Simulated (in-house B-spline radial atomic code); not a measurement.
RPA and G0W0 on HSE06: At VIII (At7+)

Configuration [Xe] 4f14 5d10, mean-field start HSE06. Computed with a B-spline radial code for spherical atoms: all electrons, scalar-relativistic (spin-free one-electron X2C), finite nucleus, each spin shell either full or empty, empty states to l = 9 with an (l + 1/2)⁻⁴ tail; G0W0 by contour deformation at full frequency.

Without the two-electron picture change, the correlation of inner shells comes somewhat too large for so heavy an element.

Command:
```bash
python run_gw.py task.json out
```
Settings (radii: box in bohr, nucleus in fm):
```
Z                        85
electrons                78
configuration            [Xe] 4f14 5d10
hamiltonian              x2c
method                   hse06
lmax                     9
rms_radius               5.53912
spin_polarised           False
box_radius               8.41
intervals                65
```

Run time, properties included: 5.4 s on 1 thread of Arm Neoverse V1, with other jobs on the host.

Energies (hartree):

```tsv
term	value
mean-field total	-22862.16504
Hartree-Fock functional on these orbitals	-22856.53639
direct second order	-7.8537
second-order exchange	1.9521
SOSEX correction	1.8602
```

Problem. What is the RPA correlation energy, and what remains with SOSEX?

Solution. RPA gives -7.0427 hartree (-2.46 eV per electron); RPA + SOSEX gives -5.1825, and the second-order doubles -5.9016 hartree (no singles). RPA lacks exchange-type terms and so overcorrelates at short range.

Quasi-particle levels (eV):

```csv
level,occupied,mean field,Σx - vxc,Σc,QP weight,G0W0
5d,yes,-125.47,-7.69,?,?,?
4f,yes,-287.55,-22.45,8.69,0.878,-301.30
6s,no,-92.37,7.48,-2.62,0.980,-87.52
```

G0W0 = mean field + (Σx - vxc) + Σc, with Σc (partial-wave tail included) taken at the quasi-particle energy. Only the outer levels were computed. Levels of low weight are left out.

Problem. Where does G0W0 put 5d?

Solution. At -133.62 eV, with Σc = -0.46 eV and a quasi-particle weight of 0.969. The tabulated removal energy is 130.1 ± 2.1 eV (NIST, tabulated theory); the calculation leaves out spin-orbit coupling, Breit and QED terms, and what these don't explain is the method's own error.
